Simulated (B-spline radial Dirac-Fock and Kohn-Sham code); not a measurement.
# X-ray scattering factor of Md⁹¹⁺

System: the Md⁹¹⁺ ion, configuration [He] 2s2 2p6.

Level of theory: Dirac-Fock orbitals of the configuration average with a finite nucleus; a radial B-spline solver. f₀ is the Fourier transform of the spherical electron density, S the Waller-Hartree incoherent function, and s = sin θ/λ.

| s (Å⁻¹) | f₀ | S |
| --- | --- | --- |
| 0 | 10.000 | 0.000 |
| 0.05 | 10.000 | 0.000 |
| 0.1 | 9.998 | 0.002 |
| 0.15 | 9.996 | 0.004 |
| 0.2 | 9.994 | 0.008 |
| 0.25 | 9.990 | 0.012 |
| 0.3 | 9.986 | 0.017 |
| 0.35 | 9.981 | 0.023 |
| 0.4 | 9.975 | 0.031 |
| 0.45 | 9.968 | 0.039 |
| 0.5 | 9.960 | 0.048 |
| 0.6 | 9.943 | 0.069 |
| 0.7 | 9.923 | 0.093 |
| 0.8 | 9.899 | 0.121 |
| 0.9 | 9.872 | 0.153 |
| 1 | 9.843 | 0.189 |
| 1.1 | 9.810 | 0.227 |
| 1.2 | 9.775 | 0.270 |
| 1.4 | 9.695 | 0.364 |
| 1.6 | 9.605 | 0.471 |
| 1.8 | 9.503 | 0.589 |
| 2 | 9.392 | 0.719 |
| 2.5 | 9.073 | 1.085 |
| 3 | 8.705 | 1.499 |
| 3.5 | 8.297 | 1.948 |
| 4 | 7.862 | 2.416 |
| 5 | 6.946 | 3.363 |
| 6 | 6.035 | 4.264 |

f₀ starts at the number of electrons, 10. The sum of ⟨r²⟩ over the electrons is 0.02157 bohr².

Values without a named source are computed, but for edge energies of neutral atoms, which are taken from tables.
